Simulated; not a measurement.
Consider the cleavage of the B–Si bond: `B[SiH](S)[SiH2]C` + `C=CNC` → `BN(C)C=C` + `C[SiH2][SiH2]S`.

Calculated with an electronic-structure code (gas phase, PBE0-D4/def2-TZVP geometries, no zero-point term in ΔE). CCSD(T)/CBS is the MP2 limit (def2-TZVPP, def2-QZVPP) plus CCSD(T) − MP2 in def2-TZVPP, frozen cores. Functionals use def2-TZVPP. B3LYP here is the variant with VWN-RPA as its local correlation; programs differ in this. One conformer a species, not always the lowest.

`B[SiH](S)[SiH2]C`:

```xyz
14

B    -2.250    0.303    0.643
Si   -0.739   -0.974    0.832
S    -0.665   -2.526   -0.669
Si    1.208    0.349    0.644
C     1.465    0.846   -1.147
H    -2.697    0.578   -0.432
H    -2.656    0.907    1.592
H    -0.705   -1.708    2.126
H    -0.985   -1.704   -1.682
H     2.357   -0.465    1.129
H     1.107    1.558    1.511
H     2.393    1.411   -1.263
H     0.641    1.467   -1.504
H     1.525   -0.043   -1.779
```

`C=CNC`:

```xyz
11

C    -1.285    1.516    0.179
C    -0.758    0.290    0.175
N     0.312   -0.148   -0.570
C     1.130   -1.222   -0.064
H    -0.857    2.328   -0.399
H    -2.180    1.721    0.748
H    -1.213   -0.496    0.773
H     0.827    0.590   -1.026
H     1.743   -0.942    0.804
H     0.489   -2.055    0.233
H     1.793   -1.582   -0.852
```

`BN(C)C=C`:

Z-matrix (Å, degrees):
```
C
N 1 1.449
H 1 1.087 2 109.1
H 1 1.094 2 110.7 3 -120.1
H 1 1.094 2 110.7 3 120.1
C 2 1.395 1 116.5 3 -180.0
B 2 1.399 1 122.3 3 0.0
C 6 1.331 2 126.4 1 -0.0
H 6 1.084 2 112.9 1 -180.0
H 7 1.195 2 118.5 1 180.0
H 7 1.195 2 119.0 1 -0.0
H 8 1.081 6 119.4 2 -180.0
H 8 1.082 6 123.3 2 0.0
```

`C[SiH2][SiH2]S`:

Cartesian coordinates in Å:
```
C 1.699 0.456 0.608
Si -0.025 1.033 0.158
Si -1.484 -0.790 0.025
S -0.745 -2.186 -1.434
H 1.710 0.012 1.605
H 2.406 1.289 0.596
H 2.042 -0.299 -0.103
H -0.023 1.694 -1.179
H -0.534 2.025 1.149
H -1.504 -1.579 1.285
H -2.881 -0.375 -0.286
H -0.661 -1.280 -2.424
```

**Question.** Is it downhill or uphill in electronic energy at CCSD(T)/CBS, and by how much? (Best estimate.)

**Answer.** The program gave: Downhill: ΔE = -178.7 kJ/mol.

**Question.** What do these levels give: PBE-D4, r2SCAN-D4, B3LYP-D4, ωB97X-V, ωB97M-V, B2PLYP, r2SCAN, HF/def2-TZVPP, SCS-MP2/def2-TZVPP, CCSD(T)/def2-TZVPP, SCS-MP2/def2-QZVPP, MP2/CBS(def2)? (Estimate.)

**Answer.** The program gave: PBE-D4 -164.3, r2SCAN-D4 -170.1, B3LYP-D4 -173.7, ωB97X-V -172.3, ωB97M-V -178.0, B2PLYP -178.7, r2SCAN -170.3, HF/def2-TZVPP -172.9, SCS-MP2/def2-TZVPP -184.2, CCSD(T)/def2-TZVPP -179.9, SCS-MP2/def2-QZVPP -183.7, MP2/CBS(def2) -185.5 kJ/mol.

Largest T1 diagnostic among the species: 0.013.

From PBE to PBE0 (25 % exact exchange), in def2-TZVPP and without D4, ΔE moves by −3.5 kJ/mol. In def2-TZVPP, CCSD(T) changes the Hartree–Fock value by −7.0 kJ/mol (the triples alone add −1.6 kJ/mol) and MP2 changes it by −13.8 kJ/mol.

Wall-clock times of runs on species here (11 to 14 atoms): PBE-D4/def2-TZVPP single point (4 runs), 2.2 to 4.2 s each; B3LYP-D4/def2-TZVPP single point (4 runs), 4.1 to 9.5 s each; wB97X-V/def2-TZVPP single point (4 runs), 4.9 to 14 s each; wB97M-V/def2-TZVPP single point (4 runs), 7.5 to 22 s each; PBE0-D4/def2-TZVP relaxation (4 runs), 15 to 64 s each; PBE0-D4/def2-TZVP vibrational analysis (3 runs), 2.2 to 2.6 min each. They ran on 2 to 4 threads of Arm Neoverse V1 or Intel Xeon Platinum 8488C (where recorded). Some hosts were shared, so the times are rough. The program was a development build.
